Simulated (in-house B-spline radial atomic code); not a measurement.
A calculation on Cm2+ (an excited or competing configuration): its settings, and results tabulated from the run. Method: Dirac-Hartree-Fock, average of the jj configuration, Fermi nucleus of rms radius 5.81532 fm. Calculated with a radial B-spline atomic code at the basis-set limit.

In the input, a minus or plus after the letter marks the j = l - 1/2 or j = l + 1/2 subshell.

Command:
```bash
python run_scf.py task.json out
```
Settings (nuclear radius in fm, mass in u):
```
Z                96
configuration    1s2 2s2 2p6 3s2 3p6 3d10 4s2 4p6 4d10 4f14 5s2 5p6 5d10 5f-2 5f+6 6s2 6p6
hamiltonian      dirac
method           hf
spin_polarised   False
nucleus          fermi
rms_radius       5.81532
atomic_mass      247.07035
speed_of_light   137.035999084
```

Output (hartree, bohr):
```
 radial grid: 80 intervals, B-splines of order 8, outer radius 60 bohr

 iter        energy (Eh)    residual
    1      -31301.715986    2.11e+00
    2      -31315.308223    5.76e-01
    3      -31323.106828    1.72e-01
    4      -31323.789133    5.68e-02
    5      -31323.866951    2.03e-02
    6      -31323.879116    7.70e-03
    7      -31323.880987    1.93e-03
    8      -31323.881204    7.21e-04
    9      -31323.881223    6.79e-05
   10      -31323.881223    1.16e-05
   11      -31323.881223    6.81e-07

 total energy                    -31323.88122
 kinetic                           39214.4146
 electron-nucleus                 -81610.0172
 electron-electron                 11071.7214

 first-order corrections (not in the total)
   Gaunt                            49.1391
   retardation                      -5.1558
   frequency dependence             -1.2372
   self-energy                      40.8694
   Uehling                         -10.9010
   Wichmann-Kroll                    0.6081
   recoil                            0.0387

 orbital      occ     eigenvalue          <r>       <r^2>       <1/r>     <1/r^3>       r_max    small
 1s1/2      2.000     -4748.5357    0.0128071 0.000231813     132.363           -    0.007512  1.41e-01
 2s1/2      2.000      -909.1167    0.0528821  0.00338776     33.8034           -     0.04544  3.35e-02
 2p1/2      2.000      -877.0397    0.0426062  0.00231585     33.7459           -     0.03207  3.36e-02
 2p3/2      4.000      -702.6868    0.0533588  0.00347289     23.9328     41204.1      0.0415  2.79e-02
 3s1/2      2.000      -236.2361     0.137842   0.0219175     12.2488           -      0.1285  1.16e-02
 3p1/2      2.000      -221.6210     0.129274   0.0196321      12.149           -      0.1187  1.15e-02
 3p3/2      4.000      -180.6181     0.148484   0.0256678     9.55759     10445.8      0.1372  9.87e-03
 3d3/2      4.000      -157.8325     0.127901   0.0192072     9.44086     1857.89      0.1053  9.73e-03
 3d5/2      6.000      -149.7943     0.133518   0.0208045     8.94014     1395.71      0.1102  9.32e-03
 4s1/2      2.000       -63.7673     0.298481    0.100685     5.24237           -      0.2855  4.25e-03
 4p1/2      2.000       -57.0449     0.296255   0.0999944     5.13187           -      0.2812  4.15e-03
 4p3/2      4.000       -45.9948     0.332417    0.125563     4.27044     2836.61       0.316  3.55e-03
 4d3/2      4.000       -35.3336       0.3277    0.123705     4.08737     478.899      0.3035  3.33e-03
 4d5/2      6.000       -33.3237     0.338503    0.131768     3.91231     350.246      0.3135  3.17e-03
 4f5/2      6.000       -19.2541     0.324495    0.122664     3.64778     87.9554      0.2647  2.81e-03
 4f7/2      8.000       -18.7421     0.329566    0.126385     3.58398     82.0406      0.2689  2.75e-03
 5s1/2      2.000       -15.3444     0.618314    0.427156      2.3267           -      0.5884  1.38e-03
 5p1/2      2.000       -12.5448      0.63993    0.459654     2.21829           -      0.6028  1.29e-03
 5p3/2      4.000        -9.8541     0.716951    0.576781     1.89847     673.856      0.6727  1.07e-03
 5d3/2      4.000        -5.6020      0.79358    0.715503     1.67906     95.9695       0.719  8.71e-04
 5d5/2      6.000        -5.2901     0.823812    0.771342     1.60544     68.3161      0.7434  8.14e-04
 5f5/2      2.000        -0.8542      1.22888     1.85715     1.08694     8.52271      0.9158  4.04e-04
 5f7/2      6.000        -0.8322        1.263     1.96616     1.05755     7.69257      0.9342  3.85e-04
 6s1/2      2.000        -2.8232      1.38341      2.1429    0.964813           -       1.255  3.25e-04
 6p1/2      2.000        -1.9110      1.53107     2.63844    0.862543           -       1.361  2.66e-04
 6p3/2      4.000        -1.4727      1.77139      3.5337    0.726427       100.2       1.558  1.97e-04
```

Time taken, with all properties: 1.3 s on 1 thread of Intel(R) Xeon(R) 6975P-C (shared host).

For the Dirac Hamiltonian the kinetic term is c α·p + (β - 1)c².
